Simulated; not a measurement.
The numbers below are computed, except where a source is named.
All-electron atom: Cf10+ in [Hg] 5f6 6p2.

Level of theory: scalar-relativistic Kohn-Sham, SCAN, spin-unpolarised, spherical densities, finite nucleus; meta-GGA in the generalised Kohn-Sham scheme; Fermi nuclear charge, rms radius 5.84 fm (estimated from 0.836 A^(1/3) + 0.57 fm) (a radial shooting solver on a logarithmic mesh with Libxc functionals).

Energy parts (hartree):
part                       energy
total                 -32891.1763
kinetic                39768.0932
electron-nucleus      -83740.2361
Hartree                11606.0932
exchange-correlation    -525.1266

Orbitals (lengths in bohr, moments of r in powers of bohr; <r^-3> diverges for s and p1/2; r(90%) holds 90 % of the orbital's charge):
| orbital | occ. | eigenvalue (hartree) | <1/r> | <r^-3> | r(90%) |
|---|---|---|---|---|---|
| 1s | 2 | -4990.164 | 138.0 | - | 0.0231 |
| 2s | 2 | -962.6528 | 32.61 | - | 0.0815 |
| 2p | 6 | -781.8841 | 26.21 | 62500 | 0.0809 |
| 3s | 2 | -252.9660 | 11.95 | - | 0.197 |
| 3p | 6 | -203.3495 | 10.17 | 15560 | 0.210 |
| 3d | 10 | -164.2618 | 9.351 | 1621 | 0.198 |
| 4s | 2 | -71.44624 | 5.228 | - | 0.412 |
| 4p | 6 | -55.22720 | 4.527 | 4234 | 0.452 |
| 4d | 10 | -40.26870 | 4.084 | 408.2 | 0.479 |
| 4f | 14 | -25.00641 | 3.744 | 93.48 | 0.485 |
| 5s | 2 | -20.78206 | 2.406 | - | 0.828 |
| 5p | 6 | -15.60171 | 2.066 | 1079 | 0.938 |
| 5d | 10 | -10.45958 | 1.755 | 89.65 | 1.09 |
| 5f | 6 | -5.61070 | 1.337 | 13.46 | 1.45 |
| 6s | 2 | -7.33637 | 1.116 | - | 1.67 |
| 6p | 2 | -5.82021 | 0.9525 | 253.9 | 1.92 |

The highest occupied level is 5f at -152.67 eV. The density falls to 0.001 e/bohr^3 at r = 2.60 bohr. Summed over all electrons, <r^2> = 28.05 bohr^2, which gives a Langevin (diamagnetic) susceptibility term of -22.2 x 10^-6 cm^3/mol. For comparison, the ionisation energy in NIST's Atomic Spectra Database is 178 eV (theoretical). In exact Kohn-Sham theory the highest level is minus the ionisation energy, but local and semilocal functionals leave it too shallow, through self-interaction and a potential that decays too fast; potentials with the right tail come closer. The electron density at the nucleus is 1.149e+07 e/bohr^3 (large components only).

Beside tabulated values, note that spin-unpolarised runs miss the spin-polarisation part of the exchange energy of open shells, and scalar-relativistic runs lack spin-orbit coupling.

Cost: the run behind this needed 0.2 s on one thread (processor not recorded).
